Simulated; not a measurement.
A set of 12 reactions (redistribution), with CCSD(T)/CBS values in kJ/mol:

| reaction | ΔE |
| --- | --- |
| `[CH3][Ti-]1([OH])([OH])[O]C=CC=[O+]1` + `[CH3][Al]([CH3])[F]` → `[CH3][Ti]([OH])([OH])[F]` + `[CH3][Al-]1([CH3])[O]C=CC=[O+]1` | -61.4 |
| `C[Se]C[SiH3]` + `[NH2][InH][Cl]` → `C[Se][InH][Cl]` + `NC[SiH3]` | -42.7 |
| `N#CCB(O)F` + `[SiH3][S][SnH3]` → `OB(F)[S][SnH3]` + `N#CC[SiH3]` | 19.8 |
| `O[CH2][InH][Br]` + `CBC` → `[Br][InH2]` + `CBCCO` | 14.1 |
| `C[SiH2][SiH](N)Cl` + `[CH3][Nb](=[NH])([NH2])[F]` → `N[SiH]([SiH3])Cl` + `C[N]=[Nb]([CH3])([NH2])[F]` | 52.5 |
| `O[Si](F)([SiH3])[SiH3]` + `[Cl][Al]([Cl])[Cl]` → `O[Si](F)([SiH3])Cl` + `[SiH3][Al]([Cl])[Cl]` | 19.4 |
| `S[Si@@H]1O[C@H]1Br` + `CC(C)[SiH3]` → `BrC1O[SiH2]1` + `CC(C)([SiH3])S` | 110.1 |
| `O[SiH](Cl)[SiH2]Cl` + `O[SiH2][SiH](O)S` → `O[Si](O)(Cl)[SiH2]Cl` + `O[SiH2][SiH2]S` | -20.8 |
| `S/C=[CH]\[InH2]` + `C[SiH3]` → `[CH3][InH2]` + `[SiH3]/C=C\S` | 13.0 |
| `[SiH3][AlH][SiH]1CO1` + `[SiH3]C[SiH2]Cl` → `Cl[SiH2][SiH]1CO1` + `[SiH3][CH2][AlH][SiH3]` | 16.8 |
| `[NH2][In]([OH])[O][SiH3]` + `[SH][Sn][Cl]` → `[NH2][In]([OH])[SH]` + `[SiH3][O][Sn][Cl]` | -33.0 |
| `[SiH3]C[SiH2]P` + `[NH2][Al]([F])[F]` → `[NH2][Al]([F])[PH2]` + `F[SiH2]C[SiH3]` | 18.5 |

Isolated molecules relaxed with PBE0-D4/def2-TZVP; ΔE leaves out vibrations. CCSD(T)/CBS adds triple-zeta CCSD(T) − MP2 to the extrapolated MP2 energy (def2 sets, frozen cores). This one scheme is used for every species. Double bonds are as drawn, so ΔE can hold a change between cis and trans. Functionals use def2-TZVPP. B3LYP here is the variant with VWN-RPA as its local correlation; programs differ in this. def2 core potentials past Kr. For Br, In, Nb, Se, Sn, Ti outer-core shells are correlated without core-valence functions, which leaves a few kJ/mol of doubt a bond. Scalar relativity is left out up to krypton. One conformer a species, not always the lowest.

Question: Give the mean, mean absolute and largest difference (level minus CCSD(T)/CBS, kJ/mol) for: PBE-D4, r2SCAN-D4, B3LYP-D4, ωB97X-V, ωB97M-V, B2PLYP, r2SCAN, PBE0, B3LYP, HF/def2-TZVPP, MP2/def2-TZVPP, SCS-MP2/def2-TZVPP, HF/def2-QZVPP, CCSD/CBS(def2). (Best estimate.)

Answer: the program gave:
```tsv
level	mean	mean absolute	largest
PBE-D4	-1.8	4.4	-11.4
r2SCAN-D4	-1.4	3.4	-13.5
B3LYP-D4	-2.4	3.3	-13.0
ωB97X-V	-3.6	3.9	-20.1
ωB97M-V	-2.7	3.8	-15.4
B2PLYP	-1.6	2.9	-9.2
r2SCAN	-1.4	3.6	-13.9
PBE0	-2.9	4.8	-17.6
B3LYP	-2.5	4.8	-14.3
HF/def2-TZVPP	-5.5	9.2	-25.3
MP2/def2-TZVPP	-0.5	2.7	-8.0
SCS-MP2/def2-TZVPP	-1.5	2.9	-10.1
HF/def2-QZVPP	-5.6	9.2	-25.8
CCSD/CBS(def2)	-0.7	1.8	-5.9
```

The largest T1 diagnostic in the set is 0.023, for `[CH3][Ti-]1([OH])([OH])[O]C=CC=[O+]1` (customary mark 0.02).

CCSD(T)/CBS is a level of theory with its own doubt, and the functionals carry their triple-zeta basis error, so these figures describe this set and don't rank the functionals.

Wall times of runs on species here (4 to 17 atoms): PBE-D4/def2-TZVPP single point (48 runs), 0.5 to 27 s each on 2 to 4 threads, plus one NVIDIA H100 GPU for 5 of the runs; r2SCAN-D4/def2-TZVPP single point (48 runs), 0.85 to 28 s each on 2 to 4 threads, plus one NVIDIA H100 GPU for 5 of the runs; wB97X-V/def2-TZVPP single point (48 runs), 1.3 to 19 s each on 2 to 4 threads, plus one NVIDIA H100 GPU for 5 of the runs; MP2/def2-QZVPP single point (45 runs), 3 to 42 s each on 2 to 4 threads, plus one NVIDIA H100 GPU for 5 of the runs; PBE0-D4/def2-TZVP relaxation (48 runs), 2.1 s to 4.8 min each on 2 to 4 threads, plus one NVIDIA H100 GPU for 5 of the runs; PBE0-D4/def2-TZVP vibrational analysis (41 runs), 11 s to 3.5 min each on 2 to 4 threads, plus one NVIDIA H100 GPU for one of the runs. They ran on various AMD EPYC, Arm Neoverse and Intel Xeon processors (where recorded). Some hosts and some GPUs were shared, and the program was a development build.
